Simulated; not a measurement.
Species: Cm5+. Configuration: [Rn] 5f5.

Method: Dirac Kohn-Sham, PBE, spin-unpolarised, spherical densities, finite nucleus; open shells fill j = l - 1/2 first; Fermi nuclear charge, rms radius 5.8153 fm; computed with a radial shooting solver on a logarithmic mesh with Libxc functionals.

Energy parts (eV):
part                       energy
total                  -852660.99
kinetic                1068229.80
electron-nucleus      -2217265.97
Hartree                 310417.45
exchange-correlation    -14042.27

Orbitals (lengths in bohr, moments of r in powers of bohr):
| orbital | occ. | eigenvalue (eV) | <r^2> |
|---|---|---|---|
| 1s1/2 | 2 | -128420.3 | 0.0002319 |
| 2s1/2 | 2 | -24431.54 | 0.003390 |
| 2p1/2 | 2 | -23625.77 | 0.002309 |
| 2p3/2 | 4 | -18886.90 | 0.003469 |
| 3s1/2 | 2 | -6298.814 | 0.02196 |
| 3p1/2 | 2 | -5924.550 | 0.01961 |
| 3p3/2 | 4 | -4820.510 | 0.02568 |
| 3d3/2 | 4 | -4225.254 | 0.01916 |
| 3d5/2 | 6 | -4006.795 | 0.02076 |
| 4s1/2 | 2 | -1691.043 | 0.1009 |
| 4p1/2 | 2 | -1518.761 | 0.09997 |
| 4p3/2 | 4 | -1224.683 | 0.1265 |
| 4d3/2 | 4 | -950.1739 | 0.1244 |
| 4d5/2 | 6 | -896.8751 | 0.1327 |
| 4f5/2 | 6 | -535.5303 | 0.1231 |
| 4f7/2 | 8 | -521.1350 | 0.1270 |
| 5s1/2 | 2 | -430.5899 | 0.4209 |
| 5p1/2 | 2 | -361.1930 | 0.4518 |
| 5p3/2 | 4 | -287.6954 | 0.5702 |
| 5d3/2 | 4 | -185.2897 | 0.6983 |
| 5d5/2 | 6 | -174.1989 | 0.7462 |
| 5f5/2 | 5 | -63.0898 | 1.420 |
| 5f7/2 | 0 | -61.4602 | 1.477 |
| 6s1/2 | 2 | -109.8252 | 1.899 |
| 6p1/2 | 2 | -88.0157 | 2.265 |
| 6p3/2 | 4 | -74.0286 | 2.903 |

The highest occupied level is 5f5/2 at -63.090 eV. The electron density at the nucleus is 8.671e+06 e/bohr^3. Summed over all electrons, <r^2> = 42.71 bohr^2, which gives a Langevin (diamagnetic) susceptibility term of -33.8 x 10^-6 cm^3/mol. For comparison, the ionisation energy in NIST's Atomic Spectra Database is 69 eV (theoretical). In exact Kohn-Sham theory the highest level is minus the ionisation energy, but local and semilocal functionals leave it too shallow, through self-interaction and a potential that decays too fast; potentials with the right tail come closer.

Beside tabulated values, note that spin-unpolarised runs miss the spin-polarisation part of the exchange energy of open shells.

The calculation behind this needed 0.25 s (wall time) on one thread (processor not recorded).
